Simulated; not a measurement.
`C[Se][SiH3]` + `C[S][Ti]([Cl])([Cl])[Cl]` → `C[Se][Ti]([Cl])([Cl])[Cl]` + `CS[SiH3]` at 298.15 K and 1 bar (redistribution).

Gas-phase electronic energies from the program, PBE0-D4/def2-TZVP geometries. CBS: MP2 limit from def2 TZ/QZ plus the TZ coupled-cluster correction, frozen cores. For Se, Ti outer-core shells are correlated without core-valence functions, which leaves a few kJ/mol of doubt a bond. Scalar relativity is left out up to krypton. Each species was taken in one conformer, which may not be the lowest.

```json
{"species": "`C[Se][SiH3]`", "CCSD(T)/CBS energy (Eh)": "-2731.45956", "H − E (kJ/mol)": "182.9", "S (J/(mol·K))": "327.5"}
{"species": "`C[S][Ti]([Cl])([Cl])[Cl]`", "CCSD(T)/CBS energy (Eh)": "-2666.12638", "H − E (kJ/mol)": "142.1", "S (J/(mol·K))": "435.4"}
{"species": "`C[Se][Ti]([Cl])([Cl])[Cl]`", "CCSD(T)/CBS energy (Eh)": "-4669.05809", "H − E (kJ/mol)": "140.6", "S (J/(mol·K))": "445.3"}
{"species": "`CS[SiH3]`", "CCSD(T)/CBS energy (Eh)": "-728.52947", "H − E (kJ/mol)": "184.9", "S (J/(mol·K))": "312.0"}
```

H − E and S are ideal-gas, rigid-rotor, harmonic terms from PBE0-D4/def2-TZVP, for one conformer and one mirror image of each species. 1 Eh = 2625.50 kJ/mol, R = 8.31446 J/(mol·K).

**Question.** By hand: ΔE, ΔH, ΔS and ΔG.

**Answer.** ΔE = (-4669.05809) + (-728.52947) − (-2731.45956) − (-2666.12638) = -0.00162 Eh = -4.3 kJ/mol. Δ(H − E) = 140.6 + 184.9 − 182.9 − 142.1 = 0.5, so ΔH = -3.8 kJ/mol. ΔS = 445.3 + 312.0 − 327.5 − 435.4 = -5.6 J/(mol·K). ΔG = -3.8 − 298.15 × (-5.6)/1000 = -2.1 kJ/mol.

**Question.** By hand: the equilibrium constant, and the temperature at which ΔG would vanish if ΔH and ΔS stayed fixed.

**Answer.** log₁₀ K = −ΔG/(RT ln 10) = 0.4. ΔG = 0 at ΔH/ΔS = 679 K, though so small a ΔH makes that figure unsure.

TΔS isn't small against ΔH here. The sign of ΔG lies within the doubt. A doubt of 5 kJ/mol in ΔE shifts log₁₀ K by 0.9 here. Other conformers and mirror images would add mixing entropy, several J/(mol·K) or more a flexible species. Modes under 60 cm⁻¹, often nearly free rotors, make the harmonic entropy too high. These are equilibria of isolated gas molecules and say nothing of rates. Largest T1 diagnostic: 0.026 (customary marks: 0.02 for closed shells, 0.045 for open ones).

Wall times of runs on species here (9 atoms): PBE0-D4/def2-TZVP relaxation (4 runs), 6.5 to 36 s each on 2 to 8 threads, plus one NVIDIA H100 GPU for one of the runs; PBE0-D4/def2-TZVP vibrational analysis (4 runs), 39 s to 4 min each on 2 to 8 threads, plus one NVIDIA H100 GPU for one of the runs. They ran on AMD EPYC 7R13 or Arm Neoverse V2 (where recorded). Some hosts and some GPUs were shared, and the program was a development build.
